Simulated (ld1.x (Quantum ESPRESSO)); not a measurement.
## Building the PAW potential for Cr (Z = 24) (PBEsol, scalar-relativistic).

```json
{"Element": "Cr (Z = 24)", "Generator": "ld1.x (Quantum ESPRESSO) 7.5", "Type": "PAW", "Functional": "PBEsol", "Relativity": "scalar-relativistic", "Frozen core": "[Ar]", "Valence charge": "6", "Reference configuration": "3d5.5 4s0.5 4p0", "Partial waves": "4s (bound): rcut 2.70, rcutus 3.00 bohr; 4s channel at 0.1 Ry: rcut 2.70, rcutus 3.00 bohr; 4p (bound, empty): rcut 2.80, rcutus 3.20 bohr; 4p channel at 0.95 Ry: rcut 2.80, rcutus 3.20 bohr; 3d (bound): rcut 2.05, rcutus 2.25 bohr; 3d channel at 0.25 Ry: rcut 2.05, rcutus 2.25 bohr", "Local potential": "all-electron potential smoothed inside 2.85 bohr (lloc = -2)", "Core correction": "Bessel-smoothed model core inside 1.90 bohr", "Augmentation charge": "PSQ, radius 1.85 bohr"}
```

All-electron outer shells of the reference configuration (PBEsol, scalar-relativistic, ld1.x):

| shell | level (eV) | outermost node (bohr) | outermost maximum (bohr) |
| --- | --- | --- | --- |
| 3s | -72.43 | 0.36 | 0.78 |
| 3p | -44.05 | 0.33 | 0.80 |
| 4s | -3.71 | 1.12 | 2.81 |
| 3d | -1.94 | – | 0.85 |
| 4p | -0.83 | 1.26 | 4.09 |

**Question.** Estimate the cutoffs (Ry, on a coarse ladder) from which the occupation-weighted sum of valence levels, in a spherical-Bessel basis at the reference potential, stays within 10 and 1 mRy of its value at 400 Ry.

**Answer.** 18 Ry and 30 Ry.

**Question.** Does the potential have ghost states?

**Answer.** No extra level below or beside the all-electron valence levels (s, p, d, f tested).

**Question.** Is the overlap operator S = 1 + Σ q|β⟩⟨β| positive definite (Bessel basis up to 400 Ry)?

**Answer.** Yes: its lowest eigenvalue is 0.43 (s channel).

**Question.** Which valence shell sets the plane-wave cutoff?

**Answer.** 3d: its level needs 18 Ry to come within 1 mRy, against 6 Ry for 4s.

**Question.** Tests: 3d5 4s1 4p0; 3d5 4s0 4p0; 3d4 4s0 4p0; 3d3 4s0 4p0; 3d5 4s0 4p1; 3d2 4s0 4p0; 3d4 4s2 4p0. Which has the largest error in its energy relative to the reference configuration, and how large is it?

**Answer.** 3d2 4s0 4p0, with -4201 meV (all-electron minus pseudo) on +101.19 eV.

Cost: the run behind this needed 1.6 s of wall time on one thread (processor not recorded).
